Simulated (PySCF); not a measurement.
BiI2, doublet, at a GFN2-xTB geometry (such geometries of metal compounds can be far from the true shape) (the spin is typed, not shown lowest) (core potentials on Bi, I); PBE/def2-SVP, IEF-PCM(methanol) in PySCF.

The PySCF input:
```python
from pyscf import gto, scf, dft, solvent

mol = gto.Mole()
mol.atom = '''
    Bi    0.79652522    0.50974335    0.43411286
    I    -0.89512334    1.17783794   -1.69360629
    I    -0.35226522   -1.97611527    1.01376917
'''
mol.basis = 'def2-svp'
mol.ecp = {'Bi': 'def2-svp', 'I': 'def2-svp'}
mol.spin = 1
mol.verbose = 4
mol.build()

mf = dft.UKS(mol)
mf.xc = 'pbe'
mf = mf.PCM()
mf.with_solvent.method = 'IEF-PCM'
mf.with_solvent.eps = 32.613
mf.kernel()
```

Question: Write the output that PySCF gives for this input, abridged.

Answer: 
```
PySCF version 2.14.0

[INPUT] verbose = 4
[INPUT] num. atoms = 3
[INPUT] num. electrons = 73
[INPUT] charge = 0
[INPUT] spin (= nelec alpha-beta = 2S) = 1
[INPUT] symmetry False subgroup None
[INPUT] Mole.unit = angstrom
[INPUT] Symbol           X                Y                Z      unit          X                Y                Z       unit  Magmom
[INPUT]  1 Bi     0.796525220000   0.509743350000   0.434112860000 AA    1.505214517109   0.963275325318   0.820354412552 Bohr   0.0
[INPUT]  2 I     -0.895123340000   1.177837940000  -1.693606290000 AA   -1.691537960306   2.225791125722  -3.200452050941 Bohr   0.0
[INPUT]  3 I     -0.352265220000  -1.976115270000   1.013769170000 AA   -0.665684789010  -3.734316650871   1.915746084828 Bohr   0.0

nuclear repulsion = 296.305842758743
number of shells = 30
number of NR pGTOs = 183
number of NR cGTOs = 78
basis = def2-svp
ecp = {'Bi': 'def2-svp', 'I': 'def2-svp'}

******** <class 'pyscf.solvent._attach_solvent.PCMUKS'> ********
method = PCMUKS
initial guess = minao
damping factor = 0
level_shift factor = 0
DIIS = <class 'pyscf.scf.diis.CDIIS'>
diis_start_cycle = 1
diis_space = 8
diis_damp = 0
SCF conv_tol = 1e-09
SCF conv_tol_grad = None
SCF max_cycles = 50
direct_scf = True
direct_scf_tol = 1e-13
number electrons alpha = 37  beta = 36
XC library pyscf.dft.libxc version 7.1.2
    S. Lehtola, C. Steigemann, M. J. T. Oliveira, and M. A. L. Marques,  SoftwareX 7, 1–5 (2018)
XC functionals = pbe
    J. P. Perdew, K. Burke, and M. Ernzerhof,  Phys. Rev. Lett. 77, 3865 (1996)
    J. P. Perdew, K. Burke, and M. Ernzerhof,  Phys. Rev. Lett. 78, 1396 (1997)
    J. P. Perdew, K. Burke, and M. Ernzerhof,  Phys. Rev. Lett. 77, 3865 (1996)
    J. P. Perdew, K. Burke, and M. Ernzerhof,  Phys. Rev. Lett. 78, 1396 (1997)
radial grids:
    Treutler-Ahlrichs [JCP 102, 346 (1995); DOI:10.1063/1.469408] (M4) radial grids

becke partition: Becke, JCP 88, 2547 (1988); DOI:10.1063/1.454033
pruning grids: <function nwchem_prune>
grids dens level: 3
symmetrized grids: False
atomic radii adjust function: <function treutler_atomic_radii_adjust>
small_rho_cutoff = 0
******** <class 'pyscf.solvent.pcm.PCM'> (In testing) ********

WARN: PCM is an experimental feature. It is still in testing.
Features and APIs may be changed in the future.

lebedev_order = 29 (302 grids per sphere)
eps = 32.613
frozen = False
Set gradient conv threshold to 3.16228e-05
tot grids = 67360
PCM E_diel = -1.91364303242649
Solvent Energy = -1.91364303242649
init E= -722.833866634594

PCM E_diel = -0.0925210392446676
Solvent Energy = -0.0925210392446676
cycle= 1 E= -806.458433956377  delta_E= -83.6  |g|= 3.32  |ddm|= 12.7
PCM E_diel = -0.237358052054251
Solvent Energy = -0.237358052054251
cycle= 2 E= -806.370854122667  delta_E= 0.0876  |g|= 2.92  |ddm|= 9.26
PCM E_diel = -0.0816190170792259
Solvent Energy = -0.0816190170792259
cycle= 3 E= -809.820269583878  delta_E= -3.45  |g|= 0.647  |ddm|= 4.83
PCM E_diel = -0.0274115424851904
Solvent Energy = -0.0274115424851904
cycle= 4 E= -809.878254620056  delta_E= -0.058  |g|= 0.547  |ddm|= 2.22
PCM E_diel = -0.014688862184313
Solvent Energy = -0.014688862184313
cycle= 5 E= -810.121114908584  delta_E= -0.243  |g|= 0.0955  |ddm|= 1.19
PCM E_diel = -0.00851746982240343
Solvent Energy = -0.00851746982240343
cycle= 6 E= -810.129202943727  delta_E= -0.00809  |g|= 0.026  |ddm|= 0.213
PCM E_diel = -0.00828739836701179
Solvent Energy = -0.00828739836701179
cycle= 7 E= -810.129718743773  delta_E= -0.000516  |g|= 0.00467  |ddm|= 0.044
PCM E_diel = -0.00863100310279009
Solvent Energy = -0.00863100310279009
cycle= 8 E= -810.129741294817  delta_E= -2.26e-05  |g|= 0.000532  |ddm|= 0.011
PCM E_diel = -0.00863196918001892
Solvent Energy = -0.00863196918001892
cycle= 9 E= -810.129741534151  delta_E= -2.39e-07  |g|= 0.000205  |ddm|= 0.00134
PCM E_diel = -0.00862242638068504
Solvent Energy = -0.00862242638068504
cycle= 10 E= -810.129741576631  delta_E= -4.25e-08  |g|= 5.09e-05  |ddm|= 0.000512
PCM E_diel = -0.00862099649879607
Solvent Energy = -0.00862099649879607
cycle= 11 E= -810.129741578429  delta_E= -1.8e-09  |g|= 2.96e-05  |ddm|= 0.000164
PCM E_diel = -0.00862120501735601
Solvent Energy = -0.00862120501735601
cycle= 12 E= -810.12974157912  delta_E= -6.92e-10  |g|= 7.65e-06  |ddm|= 7.42e-05
PCM E_diel = -0.00862117419820879
Solvent Energy = -0.00862117419820879
Extra cycle  E= -810.129741579095  delta_E= 2.55e-11  |g|= 1.01e-05  |ddm|= 3.59e-05
converged SCF energy = -810.129741579095  <S^2> = 0.75219387  2S+1 = 2.0021927
```
